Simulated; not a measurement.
A nudged elastic band was laid between two geometries of C2H4NSi (8 atoms, charge 1, multiplicity 1).

Level of theory: RKS PBE0/cc-pVDZ.

```
movable images  : 5
climbing image  : yes
spring          : 5.0 eV/Å²
optimiser       : quadratic models (default)
start path      : IDPP
force threshold : 0.03 eV/Å
iteration limit : 60
end points      : relaxed
```

Initial state:

```xyz
8
Properties=species:S:1:pos:R:3
C 2.125 -1.131 -1.597
C 1.429 -0.518 -0.628
N 0.736 0.048 0.256
Si -1.183 0.265 0.219
H 1.262 0.425 1.066
H -1.525 -0.394 -1.063
H -1.556 -0.441 1.472
H -1.287 1.747 0.275
```

Final state:

```xyz
8
Properties=species:S:1:pos:R:3
C 2.652 0.752 -0.863
C 1.594 0.069 -0.400
N 0.574 -0.528 0.031
Si -1.190 0.234 0.206
H 0.718 -1.515 0.313
H -1.971 -0.692 -0.656
H -1.410 0.070 1.668
H -0.966 1.609 -0.298
```

Which bonds break or form, and what moves?

No bond is made or broken. The dihedral C2–N3–Si4–H6 goes from 0 to 121°. The two ends are copies of one structure, up to a mirror image or an exchange of like atoms.

What energy profile does the band end with?

It converged. The highest image is number 3 of 0 to 6, 0.8 kcal/mol above the ends, which have the same energy within 2 meV. A vibrational analysis at the climbing image gives one clearly imaginary mode, 103i cm⁻¹: a first-order saddle point. Limits of this set-up: the dipole of an ion depends on the origin.

| image | path coordinate (Å) | energy (kcal/mol) | dihedral C2–N3–Si4–H6 (°) |
| --- | --- | --- | --- |
| 0 | 0.00 | 0.0 | 0 |
| 1 | 0.57 | 0.2 | 20 |
| 2 | 1.14 | 0.6 | 40 |
| 3 | 1.72 | 0.8 | 60 |
| 4 | 2.28 | 0.6 | 81 |
| 5 | 2.85 | 0.2 | 101 |
| 6 | 3.42 | 0.0 | 121 |

What is the geometry of the highest image?


```xyz
8
Properties=species:S:1:pos:R:3:forces:R:3
C 2.344 -0.034 -1.682 0.00 0.00 0.00
C 1.502 -0.174 -0.646 0.00 0.00 0.00
N 0.678 -0.283 0.297 0.01 0.01 0.00
Si -1.192 0.237 0.224 0.00 0.00 0.00
H 1.053 -0.687 1.175 0.00 0.00 0.00
H -1.686 -0.633 -0.872 0.00 0.00 0.00
H -1.625 -0.109 1.599 0.00 0.00 0.00
H -1.073 1.683 -0.095 0.00 0.00 0.00
```

What are the harmonic wavenumbers there?

103i, 143, 189, 379, 515, 541, 682, 740, 872, 905, 908, 1140, 1344, 2031, 2269, 2310, 2325, 3372 cm⁻¹.

Run time: 2.4 min on 1 thread of Arm Neoverse V2 (shared host), peak memory 0.15 GiB.
